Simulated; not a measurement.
Two structures of CH$_{7}$NSSi, singlet, reached by relaxing down either side of one saddle point (PBE0-D4/def2-TZVP). Energies are electronic, without zero-point energy. Basis: def2-TZVPP and def2-QZVPP; cores frozen in the correlated methods. Extrapolation: Hartree–Fock as exp(−7.88 √X), correlation as X^−2.97. First:

```csv
atom,x (Å),y (Å),z (Å)
Si1,-0.2805,0.5138,-0.2645
N2,1.2310,1.1208,0.2700
S3,-0.3616,-0.1637,-2.3092
H4,0.4889,-1.1886,-2.1287
H5,-1.2600,1.6288,-0.2997
C6,-0.7766,-0.8519,0.8985
H7,1.9111,0.4878,0.6601
H8,1.6846,1.8642,-0.2369
H9,-0.8201,-0.4857,1.9271
H10,-0.0608,-1.6778,0.8588
H11,-1.7560,-1.2478,0.6246
```

Second:

```csv
atom,x (Å),y (Å),z (Å)
Si1,-0.6475,0.2582,-0.5345
N2,1.2664,0.6757,-0.3509
S3,-0.8187,-0.3178,-2.4222
H4,1.7776,-0.1691,-0.5967
H5,-1.1201,1.6007,-0.0697
C6,-0.8326,-0.9191,0.9066
H7,1.5884,1.0231,0.5495
H8,1.4711,1.3613,-1.0740
H9,-0.5126,-0.4809,1.8570
H10,-0.2835,-1.8475,0.7303
H11,-1.8885,-1.1848,1.0046
```

(1) Which bonds change from the first to the second?

(2) Give the saddle point's structure and its height above each. (Judge from chemistry; the value comes from the calculation.)

The T1 diagnostic stays at or below 0.012.

Results:

(1) CH₇NSSi ([CH3][SiH]([NH2])[SH]) → CH₄SSi ([CH3][SiH][S]) + NH₃ (still joined by a long Si–N bond); bonds formed: N2–H4; bonds broken: S3–H4; bonds weakened to dative contacts: Si1–N2.

(2) The calculation gives: 1.234 eV above the first and 0.726 eV above the second (CCSD(T) at an estimated basis limit (MP2 extrapolated from triple and quadruple zeta, plus CCSD(T) − MP2 in triple zeta)).
```
11
angstrom
Si -0.4921 0.2786 -0.4097
N 1.2957 0.7073 -0.3565
S -0.2524 -0.5094 -2.3003
H 1.1018 0.1098 -1.5373
H -1.2344 1.5603 -0.2581
C -0.8929 -0.8395 1.0226
H 1.8904 0.2335 0.3135
H 1.5479 1.6873 -0.4090
H -0.7865 -0.3204 1.9792
H -0.2508 -1.7235 1.0173
H -1.9269 -1.1842 0.9383
```

Labels in which every atom is bracketed show which atoms are joined, not bond orders.

For scale, one of the runs: CCSD(T)/def2-TZVPP, 244 basis functions, launched by `dft run in.yaml --threads 4 --pin off --events-out ev --progress --plain --max-ram 9574MiB`. Time: 24 s of wall clock on 4 CPU threads of an Intel Xeon 6975P-C; the host was shared. Peak host memory: 5 GiB.
